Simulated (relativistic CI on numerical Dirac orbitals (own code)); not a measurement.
**Sensitivity of the levels of Pu⁷²⁺ to α**

Calculated at this level of theory: Dirac-Coulomb-Breit CI, orbitals from a KLI potential per configuration, derivatives by finite differences, unscaled Slater integrals, QED left out (own radial code, finite nucleus).

Configurations in the expansion (outside the closed core [Ne] 3s2): 3p⁶3d⁴, 3p⁵3d⁵, 3p⁴3d⁶, 3p⁶3d³4p, 3p⁶3d²4s², 3p⁶3d²4s4p. Levels of other configurations are missing.

With x = (α/α₀)² − 1 an excitation energy changes as ω = ω₀ + qx; K = 2q/ω₀ is the relative enhancement. Terms are leading LS components, so labels can repeat.

Lowest level 3p⁶3d⁴ ³P0.

```csv
Level,ω₀ (cm⁻¹),q (cm⁻¹)
3p⁶3d⁴ ⁵D1,1708534,1.863e+06
3p⁶3d⁴ ¹G4,1827774,1.831e+06
3p⁶3d⁴ ⁵D2,1887008,1.863e+06
3p⁶3d⁴ ³F3,1919976,1.859e+06
3p⁶3d⁴ ⁵D2,3503623,3.717e+06
3p⁶3d⁴ ⁵D0,3514638,3.734e+06
3p⁶3d⁴ ³H4,3535346,3.705e+06
3p⁶3d⁴ ⁵D3,3566245,3.72e+06
3p⁶3d⁴ ³H5,3587201,3.684e+06
3p⁶3d⁴ ¹I6,3610222,3.663e+06
3p⁶3d⁴ ³D1,3673622,3.732e+06
3p⁶3d⁴ ³F3,3685765,3.701e+06
3p⁶3d⁴ ³G4,3693669,3.694e+06
```

At this charge energies of transitions that change n are usually good to better than 1 %, and those within a shell (Δn = 0) to a few per cent.

Problem. Which transition from the lowest level has the largest |K|?

Solution. 3p⁶3d⁴ ⁵D1 at 1708534 cm⁻¹, K = 2.18.
